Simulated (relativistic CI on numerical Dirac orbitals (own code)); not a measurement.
**Electric-dipole lines of At⁷⁶⁺**

Method of calculation: Dirac-Coulomb-Breit CI, orbitals from a KLI potential per configuration, model QED, unscaled Slater integrals (own radial code, finite nucleus).

CI space (outside the closed core 1s2): 2s2 2p5, 2s 2p6, 2s2 2p4 3s, 2p6 3s, 2s2 2p4 3p, 2p6 3p, 2s2 2p4 3d, 2p6 3d, 2s 2p5 3s, 2s 2p5 3p, 2s 2p5 3d, 2s2 2p4 4s, 2s2 2p4 4p, 2s2 2p4 4d, 2s2 2p4 4f, 2s2 2p3 3s2. Levels of other configurations are missing.

| λ vac (nm) | Lower | Upper | A (s⁻¹) | gf | Branching (%) |
| --- | --- | --- | --- | --- | --- |
| 0.07512 | 2s2 2p5 2P°_1/2 [2] | 2s2 2p4 4d 2D_3/2 [176] | 1.54e+15 | 5.22e-01 | 86.0 |
| 0.07526 | 2s2 2p5 2P°_3/2 [1] | 2s2 2p4 4d 2P_3/2 [106] | 1.29e+15 | 4.38e-01 | 84.0 |
| 0.07527 | 2s2 2p5 2P°_3/2 [1] | 2s2 2p4 4d 2D_5/2 [105] | 1.26e+15 | 6.41e-01 | 83.6 |
| 0.08234 | 2s2 2p5 2P°_1/2 [2] | 2s2 2p4 3d 2D_3/2 [129] | 2.46e+15 | 1.00e+00 | 99.8 |
| 0.08258 | 2s2 2p5 2P°_3/2 [1] | 2s2 2p4 3d 2D_3/2 [55] | 3.23e+15 | 1.32e+00 | 97.6 |
| 0.08262 | 2s2 2p5 2P°_3/2 [1] | 2s2 2p4 3d 2F_5/2 [54] | 2.49e+15 | 1.53e+00 | 99.8 |
| 0.08263 | 2s2 2p5 2P°_3/2 [1] | 2s2 2p4 3d 4P_1/2 [53] | 3.23e+15 | 6.61e-01 | 95.4 |
| 0.08273 | 2s 2p6 2S_1/2 [3] | 2s 2p5 3d 4D°_1/2 [140] | 3.14e+15 | 6.44e-01 | 97.4 |
| 0.08276 | 2s 2p6 2S_1/2 [3] | 2s 2p5 3d 2P°_3/2 [139] | 2.98e+15 | 1.23e+00 | 96.8 |
| 0.08278 | 2s2 2p5 2P°_3/2 [1] | 2s2 2p4 3d 4F_5/2 [51] | 7.55e+14 | 4.65e-01 | 99.4 |
| 0.08516 | 2s2 2p5 2P°_3/2 [1] | 2s 2p5 3p 2D_5/2 [39] | 9.26e+14 | 6.04e-01 | 95.5 |
| 0.09880 | 2s2 2p5 2P°_3/2 [1] | 2s2 2p4 3d 2D_5/2 [25] | 1.84e+15 | 1.62e+00 | 100.0 |
| 0.09885 | 2s2 2p5 2P°_1/2 [2] | 2s2 2p4 3d 2P_1/2 [63] | 5.37e+15 | 1.57e+00 | 99.6 |
| 0.09890 | 2s2 2p5 2P°_1/2 [2] | 2s2 2p4 3d 2D_3/2 [62] | 5.11e+15 | 3.00e+00 | 99.7 |
| 0.09898 | 2s 2p6 2S_1/2 [3] | 2s 2p5 3d 2P°_3/2 [85] | 3.82e+15 | 2.25e+00 | 97.6 |
| 0.09916 | 2s2 2p5 2P°_3/2 [1] | 2s2 2p4 3d 2P_3/2 [24] | 3.60e+15 | 2.12e+00 | 100.0 |
| 0.09917 | 2s2 2p5 2P°_3/2 [1] | 2s2 2p4 3d 2D_5/2 [23] | 3.04e+15 | 2.69e+00 | 100.0 |
| 0.09955 | 2s 2p6 2S_1/2 [3] | 2s 2p5 3d 2P°_1/2 [82] | 5.13e+15 | 1.52e+00 | 98.7 |
| 0.09977 | 2s 2p6 2S_1/2 [3] | 2s 2p5 3d 2D°_3/2 [81] | 1.50e+15 | 8.98e-01 | 95.0 |
| 0.24680 | 2s2 2p4 3p 2D°_5/2 [8] | 2s2 2p4 4d 2F_7/2 [96] | 1.86e+14 | 1.36e+00 | 79.7 |
| 0.28509 | 2s2 2p4 3p 2F°_7/2 [45] | 2s2 2p4 4d 2G_9/2 [173] | 2.45e+14 | 2.99e+00 | 99.3 |
| 0.28547 | 2s2 2p4 3p 4D°_7/2 [10] | 2s2 2p4 4d 4F_9/2 [101] | 2.45e+14 | 3.00e+00 | 99.3 |
| 0.28550 | 2s2 2p4 3p 2D°_5/2 [11] | 2s2 2p4 4d 2F_7/2 [102] | 1.91e+14 | 1.87e+00 | 77.0 |
| 0.28611 | 2s2 2p4 3p 2P°_3/2 [14] | 2s2 2p4 4d 2D_5/2 [117] | 2.17e+14 | 1.60e+00 | 29.0 |
| 0.29432 | 2s2 2p4 3d 2G_7/2 [52] | 2s2 2p4 4f 2H°_9/2 [181] | 4.83e+14 | 6.27e+00 | 93.1 |
| 0.29467 | 2s2 2p4 3d 4D_3/2 [15] | 2s2 2p4 4f 4D°_3/2 [110] | 2.69e+14 | 1.40e+00 | 50.4 |
| 0.29473 | 2s2 2p4 3d 4D_3/2 [15] | 2s2 2p4 4f 2F°_5/2 [109] | 2.74e+14 | 2.14e+00 | 51.8 |
| 0.29483 | 2s2 2p4 3d 2D_3/2 [19] | 2s2 2p4 4f 2F°_5/2 [118] | 4.72e+14 | 3.69e+00 | 89.9 |
| 0.29487 | 2s2 2p4 3d 4D_5/2 [17] | 2s2 2p4 4f 2F°_5/2 [109] | 2.11e+14 | 1.65e+00 | 40.0 |
| 0.29492 | 2s2 2p4 3d 4D_5/2 [17] | 2s2 2p4 4f 2G°_7/2 [108] | 3.65e+14 | 3.80e+00 | 69.4 |
| 0.29493 | 2s2 2p4 3d 2F_7/2 [16] | 2s2 2p4 4f 2G°_9/2 [107] | 4.81e+14 | 6.27e+00 | 92.8 |
| 0.29515 | 2s2 2p4 3d 4F_5/2 [51] | 2s2 2p4 4f 4G°_7/2 [178] | 4.12e+14 | 4.31e+00 | 78.4 |
| 0.30418 | 2s2 2p4 3d 4D_7/2 [56] | 2s2 2p4 4f 4G°_9/2 [186] | 4.78e+14 | 6.63e+00 | 95.7 |
| 0.30435 | 2s2 2p4 3d 2G_9/2 [59] | 2s2 2p4 4f 2H°_11/2 [189] | 4.96e+14 | 8.27e+00 | 99.6 |
| 0.30462 | 2s2 2p4 3d 2F_7/2 [20] | 2s2 2p4 4f 2G°_9/2 [113] | 4.36e+14 | 6.06e+00 | 86.7 |
| 0.30469 | 2s2 2p4 3d 4F_9/2 [21] | 2s2 2p4 4f 4G°_11/2 [112] | 4.96e+14 | 8.28e+00 | 99.7 |
| 0.30495 | 2s2 2p4 3d 2D_5/2 [60] | 2s2 2p4 4f 2F°_7/2 [193] | 3.59e+14 | 4.00e+00 | 71.5 |
| 0.30518 | 2s2 2p4 3d 2F_5/2 [57] | 2s2 2p4 4f 4D°_7/2 [188] | 4.31e+14 | 4.82e+00 | 86.2 |
| 0.30550 | 2s2 2p4 3d 2F_7/2 [61] | 2s2 2p4 4f 2G°_9/2 [192] | 4.17e+14 | 5.83e+00 | 83.8 |
| 0.30570 | 2s2 2p4 3d 2D_5/2 [25] | 2s2 2p4 4f 2F°_7/2 [119] | 4.88e+14 | 5.47e+00 | 96.2 |
| 0.30573 | 2s2 2p4 3d 2P_1/2 [22] | 2s2 2p4 4f 2D°_3/2 [115] | 3.35e+14 | 1.88e+00 | 64.4 |
| 0.30794 | 2s2 2p4 3d 2P_3/2 [24] | 2s2 2p4 4f 2D°_5/2 [116] | 3.35e+14 | 2.86e+00 | 64.5 |
| 0.30795 | 2s2 2p4 3d 2D_5/2 [23] | 2s2 2p4 4f 2F°_7/2 [114] | 3.70e+14 | 4.21e+00 | 71.9 |
| 1.3336 | 2s2 2p4 3p 2D°_5/2 [8] | 2s2 2p4 3d 2F_7/2 [16] | 4.42e+12 | 9.43e-01 | 99.8 |
| 1.3381 | 2s2 2p4 3s 4P_5/2 [4] | 2s2 2p4 3p 4D°_7/2 [10] | 6.30e+12 | 1.35e+00 | 84.6 |

Terms are leading LS components. Brackets give the number of a level in order of energy, since labels repeat. The list gives strong lines, with weight on those to low levels, without lines whose two gauges differ by over a factor of 2.5, among the lowest 195 of 205 levels, so that lines to higher ones, which can be the strongest, are missing. Levels whose partners in the same complex of configurations lie outside the list can be far off, and so can their lines. Rates are taken at the computed energies, electric ones in the length gauge.

At this charge energies of transitions that change n are usually good to better than 1 %, and those within a shell (Δn = 0) to a few per cent.

LS names give the leading component of a level, which can be under half, so a name can repeat, a term be missing and a line seem to break the LS rules.

Timing: the run behind this took 0.67 s (wall time) on one thread (processor not recorded).
